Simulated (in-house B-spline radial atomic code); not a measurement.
## Binding energies in Rf8+

NIST's tabulated ground configuration is [Rn] 5f10; each binding energy is the energy of the ion with one electron taken from that subshell, relaxed, less that of the parent. All numbers are computed (Dirac-Hartree-Fock, average of configuration; Fermi nucleus of rms radius 5.95324 fm) with an all-electron radial atomic-structure program (B-spline basis), not measured. Energies include first-order Breit, QED and recoil terms.

```
subshell  X-ray name  binding energy (eV)   -ε (eV)  relaxation (eV)
      1s           K               156940  158200.6            115.8
      2s          L1              31119.6   31358.9             67.9
   2p1/2          L2              30115.1   30365.6             75.0
   2p3/2          L3              23014.3   23168.4             65.7
      3s          M1               8336.6    8412.3             38.2
   3p1/2          M2               7875.5    7953.4             40.2
   3p3/2          M3               6175.5    6229.0             35.1
   3d3/2          M4               5472.7    5525.6             39.4
   3d5/2          M5               5160.1    5207.3             37.9
      4s          N1               2412.9    2440.5             17.8
   4p3/2          N3               1722.5    1742.0             15.5
   4d3/2          N4               1385.3    1403.8             16.1
   4d5/2          N5               1303.3    1320.0             15.4
      5s          O1                686.9     696.1              6.7
   5p1/2          O2                593.2     601.9              6.4
   5p3/2          O3                  467     472.8              5.0
   5d3/2          O4                327.4     332.2              4.4
   5d5/2          O5                308.3     312.5              4.1
      6s          P1                  205     206.7              1.1
   6p1/2          P2                169.9     171.4              1.0
      5f           -                147.8     150.3              2.7
   6p3/2          P3                141.6     142.4              0.6
```

Relaxation = -ε minus the binding energy without Breit, QED and recoil terms.

Emission lines follow as differences of binding energies, with λ = 12398.42 eV·Å / E:

| line | holes | energy (eV) | wavelength (Å) |
| --- | --- | --- | --- |
| K-L3 | 1s → 2p3/2 | 133925.8 | 0.092577 |
| K-L2 | 1s → 2p1/2 | 126825.0 | 0.09776 |
| K-M3 | 1s → 3p3/2 | 150764.6 | 0.082237 |
| L3-M5 | 2p3/2 → 3d5/2 | 17854.2 | 0.69443 |
| L2-M4 | 2p1/2 → 3d3/2 | 24642.4 | 0.50313 |
| L1-M3 | 2s → 3p3/2 | 24944.1 | 0.49705 |
| L3-M1 | 2p3/2 → 3s | 14677.7 | 0.84471 |
| L2-N4 | 2p1/2 → 4d3/2 | 28729.8 | 0.43155 |

(1) What screening constant σ does Moseley's law, E = (3/4)·13.6057 eV·(Z - σ)², need for K-L3?

Moseley's non-relativistic formula needs a falling, then negative, screening constant for heavy elements, because relativity binds the 1s electron more strongly than the formula allows.

(2) What does it cost to remove both a 5d5/2 and a 6s electron?

(3) What does it cost to remove both a 3d5/2 and a 4s electron?

Results:

(1) σ = -10.56.

(2) 535.14 eV, which is 21.79 eV more than the two single binding energies together.

(3) 7640.4 eV, which is 67.35 eV more than the two single binding energies together.

Run times: 39 timed runs behind this needed 1.9 to 3 s of wall time each (median 2.4 s), on one thread (processor not recorded).
